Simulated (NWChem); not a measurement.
```json
[
 {"": "A", "SMILES": "Br[Se][SeH]", "formula": "HSe2Br", "geometry optimised at": "PBE0/def2-SVP"},
 {"": "B", "SMILES": "[OH][MoH3]([OH])[OH]", "formula": "MoH6O3", "geometry optimised at": "PBE0/def2-SVP"},
 {"": "C", "SMILES": "F[SiH](F)CO", "formula": "CH4F2OSi", "geometry optimised at": "PBE0/def2-SVP"},
 {"": "D", "SMILES": "[OH][Sn][F]", "formula": "SnHOF, singlet", "geometry optimised at": "PBE0/def2-SVP"}
]
```

### Question
Rank by vertical ionisation energy (ΔSCF), lowest first, as NWChem gives it at CAM-B3LYP/def2-SVP; def2 core potentials past Kr. Flexible species stand in one conformer each, which need not be the lowest.

### Answer
A (9.15 eV), B (10.18 eV), D (10.54 eV), C (11.38 eV)
